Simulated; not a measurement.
Results of a calculation; reference values are marked as such.
Ra III, 86 electrons, occupied as [Rn].

Code: a radial shooting solver on a logarithmic mesh with Libxc functionals. Model: non-relativistic Kohn-Sham, LDA (Slater exchange, Perdew-Wang correlation), spin-polarised, spherical densities, point nucleus; relativity is left out, which matters for an element this heavy.

Energy parts (eV):
part                       energy
total                  -628259.80
kinetic                 628075.91
electron-nucleus      -1490719.72
Hartree                 245142.26
exchange-correlation    -10758.25

Orbitals (lengths in bohr, moments of r in powers of bohr; r(90%) holds 90 % of the orbital's charge):
orbital  occ.  eigenvalue (eV)  r(90%)      <r>       <r^4>      <r^2>
1s          2        -91516.29  0.0306  0.01720   3.929e-07  0.0003951
2s          2        -15715.28   0.110  0.07210  0.00006198   0.006089
2p          6        -15182.26  0.0980  0.06082  0.00003850   0.004475
3s          2        -3892.773   0.262   0.1803    0.002027    0.03699
3p          6        -3634.016   0.254   0.1711    0.001766    0.03382
3d         10        -3149.197   0.229   0.1486    0.001140    0.02571
4s          2        -951.0272   0.554   0.3885     0.04099     0.1697
4p          6        -833.8978   0.560   0.3889     0.04269     0.1713
4d         10        -615.8505   0.573   0.3876     0.04595     0.1727
4f         14        -315.7890   0.592   0.3806     0.05243     0.1702
5s          2        -205.7678    1.16   0.8205      0.7963     0.7519
5p          6        -162.4445    1.23   0.8625       1.001     0.8346
5d         10         -88.2146    1.44   0.9850       1.863      1.103
6s          2         -39.9304    2.66    1.867       21.73      3.889
6p          6         -28.4705    3.04    2.114       36.95      5.009

The highest occupied level is 6p at -28.471 eV. Virial ratio -V/T = 2.00029. Summed over all electrons, <r^2> = 61.43 bohr^2, which gives a Langevin (diamagnetic) susceptibility term of -48.6 x 10^-6 cm^3/mol. For comparison, the ionisation energy in NIST's Atomic Spectra Database is 31 eV (theoretical). In exact Kohn-Sham theory the highest level is minus the ionisation energy, but local and semilocal functionals leave it too shallow, through self-interaction and a potential that decays too fast; potentials with the right tail come closer. The density falls to 0.001 e/bohr^3 at r = 4.00 bohr. The electron density at the nucleus is 4.904e+05 e/bohr^3.

Run time: the run behind this needed 0.25 s of wall time on one thread (processor not recorded).
